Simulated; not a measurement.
Kinetic energies: the exact non-interacting value of the Kohn-Sham orbitals and orbital-free approximations, as 100 (|E| - |E exact|)/|E exact|, negative where the magnitude is too small. Species: Au14+ [Kr] 4d10 4f14 5s2 5p3; Rb+ [Kr]; Bi4+ [Xe] 4f14 5d10 6s1; Pb4+ [Xe] 4f14 5d10; N5+ [He]. Method: non-relativistic Kohn-Sham, exchange-only LDA, spin-polarised, spherical densities, point nucleus; computed with a radial shooting solver on a logarithmic mesh with Libxc functionals. Every spin shell is full or empty, so the densities are truly spherical. Functionals are evaluated on that one density, not self-consistently.

exact (hartree): Au14+ 17790.2; Rb+ 2932.84; Bi4+ 20078.7; Pb4+ 19507.4; N5+ 44.1520
Thomas-Fermi: Au14+ -4.68; Rb+ -5.82; Bi4+ -4.56; Pb4+ -4.58; N5+ -8.86
TF + vW: Au14+ +31.05; Rb+ +40.06; Bi4+ +30.40; Pb4+ +30.52; N5+ +91.14
TF + vW/9: Au14+ -0.71; Rb+ -0.72; Bi4+ -0.67; Pb4+ -0.68; N5+ +2.25
APBEK: Au14+ +0.02; Rb+ +0.11; Bi4+ +0.05; Pb4+ +0.05; N5+ +1.65
revAPBEK: Au14+ +0.16; Rb+ +0.32; Bi4+ +0.18; Pb4+ +0.18; N5+ +2.54
Thakkar: Au14+ -0.80; Rb+ -0.49; Bi4+ -0.79; Pb4+ -0.79; N5+ +2.01
Pearson: Au14+ -0.88; Rb+ -1.05; Bi4+ -0.82; Pb4+ -0.83; N5+ -2.75
LKT: Au14+ +16.07; Rb+ +21.51; Bi4+ +15.69; Pb4+ +15.76; N5+ +61.91
PG1: Au14+ +12.53; Rb+ +16.98; Bi4+ +12.23; Pb4+ +12.28; N5+ +54.51
DePristo-Kress: Au14+ -0.22; Rb+ -0.08; Bi4+ -0.20; Pb4+ -0.20; N5+ +2.36

Time and hardware: 5 timed runs behind this took 0.08 to 0.41 s of wall time each (median 0.22 s), on one thread (processor not recorded).
